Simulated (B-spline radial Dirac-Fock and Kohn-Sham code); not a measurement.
## What relativity does to the binding energies of U⁴⁶⁺

System: uranium as U⁴⁶⁺, 1s2 2s2 2p6 3s2 3p6 3d10 4s2 4p6 4d10.

Both columns are ΔSCF binding energies of the configuration average from an atomic code on a B-spline grid: non-relativistic Hartree-Fock with a point nucleus, and Dirac-Fock with a finite nucleus and the Coulomb interaction alone, averaged over the two j levels with weights 2j+1.

```
shell  Hartree-Fock (eV)  Dirac-Fock (eV)  shift (eV)  shift (%)
   1s           103170.7         118477.0   +15306.29     +14.84
   2s            19784.2          24017.0    +4232.79     +21.39
   2p            19182.5          20651.0    +1468.49      +7.66
   3s             6571.9           7694.7    +1122.81     +17.08
   3p             6284.4           6726.6     +442.19      +7.04
   3d             5757.9           5746.2      -11.74      -0.20
   4s             2974.5           3345.2     +370.74     +12.46
   4p             2839.1           2992.2     +153.16      +5.39
   4d             2592.1           2602.1      +10.04      +0.39
```

Relativity binds 1s, 2s, 2p, 3s, 3p, 4s, 4p, 4d more strongly, among those listed most of all 2s in relative terms, and 3d more weakly, because the contracted s and p shells screen the nucleus better.

Values without a named source are computed, but for edge energies of neutral atoms, which are taken from tables.
